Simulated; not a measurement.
Ru3+, configuration [Kr] 4d5. Method: Dirac Kohn-Sham, revPBE, spin-unpolarised, spherical densities, finite nucleus; open shells fill j = l - 1/2 first; Fermi nuclear charge, rms radius 4.4809 fm; computed with a radial shooting solver on a logarithmic mesh with Libxc functionals.

X-ray form factor f0, the Fourier transform of the density (f0(0) = 41):

| sin(theta)/lambda (1/angstrom) | f0 (electrons) |
|---|---|
| 0.05 | 40.523 |
| 0.1 | 39.179 |
| 0.15 | 37.189 |
| 0.2 | 34.834 |
| 0.25 | 32.371 |
| 0.3 | 29.993 |
| 0.4 | 25.884 |
| 0.5 | 22.762 |
| 0.6 | 20.412 |
| 0.8 | 16.897 |
| 1 | 13.957 |
| 1.25 | 10.827 |
| 1.5 | 8.527 |
| 2 | 6.111 |

Cost: the run behind this took 0.17 s of wall time on one thread (processor not recorded).
